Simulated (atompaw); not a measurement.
B PAW (atompaw): all-electron and pseudo phase curves

- Element: boron (B)
- Generator: atompaw 4.2.0.5
- Type: PAW
- Functional: PBE
- Relativity: non-relativistic
- Frozen core: [He]
- Valence charge: 3
- Reference configuration: 2s2 2p0 (charge +1)
- Partial waves: 2s (bound); 2s channel at -0.65 Ry; 2p (bound, empty); 2p channel at -0.35 Ry; 3d channel at 0.2 Ry; 3d channel at 2.75 Ry
- Local potential: bessel scheme, radius 1.95 bohr
- Core correction: smooth core density matched at 1.55 bohr
- Augmentation charge: sinc compensation charge, radius 2.80 bohr; PAW radius 3.00 bohr; waves and projectors: bloechl

The phase is arctan(r·u′/u) with u = r·R(r), unwrapped; energies in Ry, scanned from -3 to 5 Ry. A pole is an energy at which the radial function vanishes at the test radius. The pseudo phase is shifted by a multiple of π to meet the all-electron one at the reference energy, and phase errors are pseudo minus all-electron; the curves can meet again beyond the range given. Levels narrower than the energy grid can be missing from the lists of poles.

Q: For each channel, where are the poles, and over which energies does the pseudopotential scatter like the atom?

A:

```tsv
channel	radius (bohr)	reference energy (Ry)	poles, all-electron	poles, pseudo	unbroken range about the reference energy with phases within 0.05 rad	phase error 1 Ry above the reference energy (rad)
s	3.02	-1.43	-1.20, 2.99	-1.20, 2.78	below 3.7	-0.000
p	3.02	-0.98	-0.73, 2.76	-0.73, 2.96	below 3.8	+0.000
d	3.02	0.20	1.53	1.53	the whole range	+0.000
```

Phases in the d channel:

| E (Ry) | all-electron | pseudo |
| --- | --- | --- |
| -3.00 | 1.372 | 1.372 |
| -2.52 | 1.353 | 1.353 |
| -2.04 | 1.326 | 1.326 |
| -1.56 | 1.287 | 1.288 |
| -1.08 | 1.224 | 1.224 |
| -0.60 | 1.099 | 1.099 |
| -0.12 | 0.731 | 0.731 |
| 0.36 | -0.616 | -0.616 |
| 0.84 | -1.321 | -1.321 |
| 1.32 | -1.520 | -1.520 |
| 1.80 | -1.627 | -1.627 |
| 2.28 | -1.722 | -1.722 |
| 2.76 | -1.859 | -1.859 |
| 3.24 | -2.226 | -2.225 |
| 3.72 | -3.679 | -3.671 |
| 4.20 | -4.364 | -4.359 |
| 4.68 | -4.538 | -4.534 |

The atompaw run behind this took 0.38 s on one thread (processor not recorded).
